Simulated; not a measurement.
HfCp(NMe2)3 (C₁₁H₂₃HfN₃). Total charge 0; singlet. Geometry PBE-D4/def2-SVP; atoms count from 1.

```xyz
38

Hf    0.007    0.104    0.278
C    -0.558    0.161    2.771
C    -0.968    1.433    2.272
C     0.203    2.148    1.885
C     1.337    1.321    2.151
C     0.868    0.094    2.700
H    -1.217   -0.629    3.157
H    -2.000    1.798    2.198
H     0.221    3.163    1.467
H     2.386    1.586    1.964
H     1.487   -0.753    3.021
N     1.283    0.983   -1.106
C     1.638    0.190   -2.276
C     1.938    2.273   -1.145
H     1.314    0.684   -3.225
H     1.160   -0.810   -2.237
H     2.743    0.035   -2.356
H     1.676    2.893   -0.267
H     3.053    2.177   -1.172
H     1.652    2.855   -2.056
N    -1.852    0.249   -0.617
C    -3.048   -0.200    0.064
C    -2.150    0.889   -1.884
H    -3.754    0.639    0.296
H    -2.803   -0.702    1.025
H    -3.622   -0.941   -0.546
H    -1.217    1.208   -2.390
H    -2.697    0.201   -2.576
H    -2.796    1.794   -1.760
N     0.408   -1.921    0.075
C     1.719   -2.421    0.436
C    -0.489   -2.977   -0.345
H     1.693   -3.129    1.305
H     2.406   -1.590    0.708
H     2.202   -2.971   -0.410
H    -1.472   -2.560   -0.642
H    -0.084   -3.540   -1.224
H    -0.667   -3.735    0.460
```

In the def2 sets Hf takes a core potential; there is no spin–orbit coupling. Single mean-field runs in def2-TZVP are fitted with def2-universal-jkfit.

Question: Estimate the Mulliken populations of the heavy atoms from the PBE0/def2-TZVP orbitals of the program.

Answer: 
| atom | charge (e) | d electrons |
| --- | --- | --- |
| Hf1 | 0.76 | 2.06 |
| C2 | -0.19 | – |
| C3 | -0.15 | – |
| C4 | -0.16 | – |
| C5 | -0.15 | – |
| C6 | -0.16 | – |
| N12 | -0.34 | – |
| C13 | -0.29 | – |
| C14 | -0.28 | – |
| N21 | -0.34 | – |
| C22 | -0.32 | – |
| C23 | -0.30 | – |
| N30 | -0.33 | – |
| C31 | -0.30 | – |
| C32 | -0.29 | – |
Mulliken values and Mayer orders depend strongly on the basis.

Question: And the Mayer bond orders between bonded heavy atoms (over 0.3)?

Answer: Hf1–N12 1.13 (2.08 Å); Hf1–N21 1.11 (2.07 Å); Hf1–N30 1.14 (2.07 Å); C2–C3 1.26 (1.43 Å); C2–C6 1.28 (1.43 Å); C3–C4 1.32 (1.43 Å); C4–C5 1.25 (1.43 Å); C5–C6 1.29 (1.42 Å); N12–C13 0.96 (1.46 Å); N12–C14 0.98 (1.45 Å); N21–C22 0.97 (1.45 Å); N21–C23 0.99 (1.45 Å); N30–C31 0.97 (1.45 Å); N30–C32 0.98 (1.45 Å).
